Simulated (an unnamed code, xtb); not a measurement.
One start relaxed at several levels (xtb for GFN2-xTB, else the unnamed code in def2-TZVP; the unnamed code runs unrestricted): Ge2H3O2, drawn as [O]1[GeH][O][GeH2]1.

```xyz
7

O      0.6167     0.9648     0.6217
Ge     0.0482    -0.7299     0.6660
O     -0.1600    -0.6656    -1.1086
Ge     0.4074     1.0309    -1.1542
H      1.1822    -1.7042     1.0750
H     -1.3119    -0.8588     1.3980
H     -0.7826     1.9628    -1.4980
```
Charge 0, spin multiplicity 2.

Bonds are judged by distance (1.2 times the sum of covalent radii, 1.32 for bridging hydrogen, 1.5 where pieces are held stiffly; atoms across a flat four-ring of two O, N, S or halogen bridges, and doubly bridged s-block atoms, are not joined).

The multiplicity alone is fixed; the levels may sit in different spatial states.

| level | first stationary point | lowering from it (kcal/mol) | final structure | point group | Ge–O bonds (Å) | Ge–H bonds (Å) | lowest mode (cm⁻¹) | rough cost (core-s, shared machine) |
|---|---|---|---|---|---|---|---|---|
| GFN2-xTB | minimum | 0.0 | same bonds | Cs | 1.782 to 1.861 | 1.503 to 1.671 | 172 | - |
| PBE | minimum | 0.0 | same bonds | Cs | 1.829 to 1.846 | 1.548 to 1.595 | 160 | 100 |
| PBE0 | minimum | 0.0 | same bonds | Cs | 1.804 to 1.813 | 1.536 to 1.573 | 173 | 200 |

GFN2-xTB: Another start of this set ends 38.4 kcal/mol lower at this level (bonds 2 Ge–H, 3 Ge–O, 1 H–O; C1).
GFN2-xTB: This xTB method has no spin polarisation; the multiplicity only sets the occupations.
PBE: Another start of this set ends 5.56 kcal/mol lower at this level (bonds 2 Ge–H, 3 Ge–O, 1 H–O; C1).
PBE, PBE0: At the end point <S²> = 0.75.
PBE0: Another start of this set ends 3.62 kcal/mol lower at this level (bonds 2 Ge–H, 3 Ge–O, 1 H–O; C1).
